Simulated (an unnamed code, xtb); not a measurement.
PBE against PBE0 for SiH(CH3)3, multiplicity 1. Each level is taken at its own relaxed geometries (xtb for GFN2-xTB; the unnamed code for the rest; where no basis is named, def2-TZVP; DFT functionals carry a dispersion term only where D3 is named).

The structure compared is the lowest at PBE0 among those that both levels reach and that pass the checks made (modes over 15 cm⁻¹, clear bonding, no singlet with degenerate open orbitals and, where defined, T1 under 0.022 for singlets or 0.03 for open shells and <S²> within 0.1 of the pure value). Its geometry at PBE0:

```xyz
14

Si    -0.2087    -0.3190     0.2966
H     -0.8545    -1.3064     1.2140
C     -0.5635    -0.8308    -1.4718
H     -0.1085    -0.1332    -2.1806
H     -0.1659    -1.8271    -1.6809
H     -1.6385    -0.8526    -1.6673
C      1.6376    -0.3250     0.6221
H      1.8561    -0.0496     1.6569
H      2.0660    -1.3144     0.4425
H      2.1530     0.3862    -0.0296
C     -0.9301     1.3761     0.6450
H     -0.4848     2.1331    -0.0066
H     -2.0104     1.3860     0.4797
H     -0.7480     1.6765     1.6800
```
Charge 0, spin multiplicity 1.

```tsv
quantity	GFN2-xTB	PBE	PBE0	PBE − PBE0
Cs saddle (mode on H atoms) above the C3v minimum (kcal/mol)	0.7	1.4	1.4	-0.1
mean C–H bond (Å)	1.086	1.100	1.093	+0.007
mean C–Si bond (Å)	1.903	1.886	1.875	+0.011
mean Si–H bond (Å)	1.475	1.504	1.495	+0.009
highest mode (cm⁻¹)	3046	3050	3132	-82
harmonic zero-point energy (kcal/mol)	74.14	72.42	74.46	-2.04
```

Energy differences are electronic, without zero-point terms. The ab initio and DFT runs are restricted. Only some starts were tried; other isomers or loose complexes may lie lower. Modes are matched by rank, not by symmetry. 

PBE0 is itself an approximate functional, so these are differences between two approximations. Differences are taken before rounding.
Bonds are judged by distance (1.2 times the sum of covalent radii, 1.32 for bridging hydrogen, 1.5 where pieces are held stiffly; atoms across a flat four-ring of two O, N, S or halogen bridges, and doubly bridged s-block atoms, are not joined).
